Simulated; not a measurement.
input.yaml

```yaml
crystal:
  periodic: [false, false, false]
  atoms:
    - { symbol: O, position_ang: [0.911265, -0.744456, 0.006093] }
    - { symbol: Si, position_ang: [-0.269195, 0.057659, -0.879141] }
    - { symbol: Ga, position_ang: [0.013138, 0.233264, 1.374259] }
    - { symbol: H, position_ang: [-1.332936, -0.774099, -1.518997] }
    - { symbol: H, position_ang: [0.188268, 1.091672, -1.856066] }
    - { symbol: H, position_ang: [0.531559, 0.07196, 2.827652] }
magnetization:
  spin_polarized: true
basis:
  gaussian: { orbitals: def2-SVP }
hamiltonian:
  xc: r2scan
neb:
  order_check: false
  images: 5
  f_tol: 0.05
  max_iterations: 49
  final_atoms:
    - { symbol: O, position_ang: [0.06853528, -0.85951326, -0.47138442] }
    - { symbol: Si, position_ang: [-0.65448076, 0.71542861, -1.17811901] }
    - { symbol: Ga, position_ang: [0.02014047, 0.59942389, 1.08416505] }
    - { symbol: H, position_ang: [-0.5949412, -1.56135078, -0.4007407] }
    - { symbol: H, position_ang: [0.74593024, 1.29172734, -1.42656881] }
    - { symbol: H, position_ang: [0.45691497, -0.2497158, 2.34644789] }
  initial_path:
    images:
      - { positions_ang: [[0.911265, -0.744456, 0.006093], [-0.269195, 0.057659, -0.879141], [0.013138, 0.233264, 1.374259], [-1.332936, -0.774099, -1.518997], [0.188268, 1.091672, -1.856066], [0.531559, 0.07196, 2.827652]] }
      - { positions_ang: [[0.7585245, -0.81853283, 0.02115801], [-0.29178416, 0.06519666, -0.96279842], [0.02169706, 0.2776009, 1.3780407], [-1.12534528, -0.82608094, -1.1650477], [0.24409832, 1.18509526, -1.6452549], [0.43490856, 0.05272095, 2.32770231]] }
      - { positions_ang: [[0.605784, -0.89260967, 0.03622302], [-0.31437332, 0.07273432, -1.04645584], [0.03025612, 0.32193779, 1.3818224], [-0.91775455, -0.87806288, -0.8110984], [0.29992864, 1.27851853, -1.4344438], [0.33825812, 0.0334819, 1.82775262]] }
      - { positions_ang: [[0.45304351, -0.9666865, 0.05128802], [-0.33696248, 0.08027198, -1.13011326], [0.03881518, 0.36627469, 1.3856041], [-0.71016383, -0.93004481, -0.4571491], [0.35575895, 1.37194179, -1.2236327], [0.24160767, 0.01424286, 1.32780293]] }
      - { positions_ang: [[0.3248741, -0.93096209, -0.12293612], [-0.44280191, 0.29199085, -1.14611517], [0.03259028, 0.44399109, 1.28512441], [-0.67175629, -1.14048014, -0.4383463], [0.48581605, 1.34520364, -1.29127807], [0.31337677, -0.07374336, 1.66735125]] }
      - { positions_ang: [[0.19670469, -0.89523767, -0.29716027], [-0.54864133, 0.50370973, -1.16211709], [0.02636537, 0.52170749, 1.18464473], [-0.63334874, -1.35091546, -0.4195435], [0.61587314, 1.31846549, -1.35892344], [0.38514587, -0.16172958, 2.00689957]] }
      - { positions_ang: [[0.06853528, -0.85951326, -0.47138442], [-0.65448076, 0.71542861, -1.17811901], [0.02014047, 0.59942389, 1.08416505], [-0.5949412, -1.56135078, -0.4007407], [0.74593024, 1.29172734, -1.42656881], [0.45691497, -0.2497158, 2.34644789]] }
```

Launched with:

```bash
$ dft run input.yaml --threads 2 --pin off --max-ram 3072MiB --backend cpu --events-out ev --progress --plain --runs-dir out
```

Hardware: 2 threads of Arm Neoverse N1, on a shared host.

Problem. Roughly how long does this run take, and how much memory?

Solution. 12 min, with a peak of 0.22 GiB, for 19 band iterations.
